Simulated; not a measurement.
Species: AlN, charge 0, triplet. AlN (SMILES [N]=[Al], triplet).
B3LYP-D3(BJ)/def2-TZVP minimum from the program:
```
Al
N 1 1.7925
```
Charge 0, spin multiplicity 3.

Total energies in cc-pV(T+d)Z, 8 correlated electrons, 6 frozen orbitals. Radicals and triplets start from unrestricted determinants; spin-orbit coupling is neglected. Cores are frozen in correlated methods. No relativity. The UHF reference of AlN ([N]=[Al], triplet) is spin-contaminated (<S^2> up to 0.07 over the pure value in the sets run). The determinant of AlN ([N]=[Al], triplet) is a saddle point of the SCF energy; a lower one exists (-296.31445 Eh in HF). All rows start from the higher one. The choice matters for CCSD(T) too, which gives -296.52596 Eh from the lower determinant, so its difference from CCSDT(Q) depends on the determinant.

```csv
method,program,energy (Eh),minus CCSDT(Q) (mEh)
HF,unnamed code,-296.30030,231.49
MP2,unnamed code,-296.48671,45.08
CCSD,unnamed code,-296.51831,13.48
CCSD(T),unnamed code,-296.52848,3.31
CCSDT(Q),unnamed code,-296.53179,0.00
```

Rough core times of the program's runs on a shared machine: CCSD(T) 40 s, CCSDT(Q) 3 min.
